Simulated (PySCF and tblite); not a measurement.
Results of a calculation; reference values are marked as such.
Molecule: C6H9N, numbered as in [N:1]#[C:2][CH:3]1[CH2:4][CH2:5][CH2:6][CH2:7]1.

The ring 3–4–5–6–7 is held at Altona–Sundaralingam phase angles P (ν_j = ν_max cos(P + 144°(j − 2)), ν_j about the bond from ring atom j to j + 1, counted from 0) and the rest relaxed at GFN2-xTB. Energies: B3LYP/pcSseg-1 + D3(BJ). (tblite 0.8, PySCF 2.14.)

Question: Give the DFT energy and dipole along the phase angle P.

Answer: 
```tsv
phase angle P °	E kcal/mol	dipole D	amplitude °
0	0.26	4.25	43
36	0.17	4.32	42
72	0.08	4.31	42
108	0.09	4.31	42
144	0.15	4.32	42
180	0.28	4.25	43
216	0.23	4.12	42
252	0.01	4.05	41
288	0.00	4.05	41
324	0.23	4.11	43
```

Question: How free is the pseudorotation?

Answer: The sampled points span 0.28 kcal/mol, from P = 288° to P = 180°; RT at 298 K is 0.59 kcal/mol, so it is nearly free.

The calculation behind this (16 atoms in its input) took 4.8 min of wall time on one thread of Arm Neoverse V2, with a peak memory of 0.89 GiB. The host was shared, so the time is rough.
